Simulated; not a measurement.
Born–Oppenheimer molecular dynamics of Cl2H2OSn (6 atoms, charge 0, multiplicity 1). It goes on from the last frame of an earlier run, with new velocities.

Computed with an electronic-structure code, RKS PBE0-D4/def2-SVP.

```json
{
  "ensemble": "NVT, Langevin thermostat",
  "time step": "2.5 fs",
  "steps asked": "40",
  "set temperature": "700 K",
  "friction": "0.02 /fs",
  "seed": "986331"
}
```

First frame:

```xyz
6
Properties=species:S:1:pos:R:3
Sn -0.066 -0.136 0.190
H 0.613 -0.384 1.703
Cl 1.999 0.445 -1.040
O -1.060 1.313 -0.795
H -0.344 1.857 -1.226
Cl -1.334 -1.991 -0.627
```

What does the run give?

All steps were run.

| Item | Value |
| --- | --- |
| steps done | 40 |
| time covered | 100 fs |
| mean temperature over the second half | 2146 K |
| spread of the potential energy over the second half | 18.2 meV per atom |
| mean potential energy of the second half above the start | 1381.8 meV per atom |

The temperature shot up to 13000 K, far beyond the bath's, so the integration failed: the time step of 2.5 fs is too long for the fastest motions that this run met, and the later frames carry no physical meaning.

What happens to the structure?

Parted: O4–H5 1.00 → 13.47 Å. It ends as Cl2HOSn + H. Pairs count as bonded within 1.25 times the sum of covalent radii (0.12 Å more for H–H). Another seed would give other details.

How do temperature and energy run in time?


```
time (fs)  T (K)  potential energy less start (eV)
        0    583                             0.000
      2.5    550                             0.057
        5    479                             0.075
      7.5    488                             0.101
       10    523                             0.070
     12.5    633                             0.044
       15    676                            -0.023
     17.5    845                             0.007
       20    766                             0.054
     22.5    892                             0.015
       25    874                             0.295
     27.5    671                             0.675
       30   1135                             0.243
     32.5   3369                             1.947
       35  12683                             5.150
     37.5   8727                             7.364
       40   6588                             8.049
     42.5   6073                             8.363
       45   5372                             8.440
     47.5   4760                             8.379
       50   4276                             8.346
     52.5   4299                             8.300
       55   4014                             8.212
     57.5   3266                             8.266
       60   2677                             8.303
     62.5   2736                             8.225
       65   2735                             8.123
     67.5   2510                             8.137
       70   2363                             8.214
     72.5   2138                             8.204
       75   1801                             8.342
     77.5   1770                             8.497
       80   1517                             8.516
     82.5   1549                             8.474
       85   1441                             8.444
     87.5   1100                             8.328
       90   1174                             8.249
     92.5   1076                             8.236
       95    950                             8.224
     97.5    861                             8.224
      100    806                             8.246
```

The run took 3.5 min on 1 thread of Arm Neoverse V2, with other jobs on the host, peak memory 0.22 GiB.
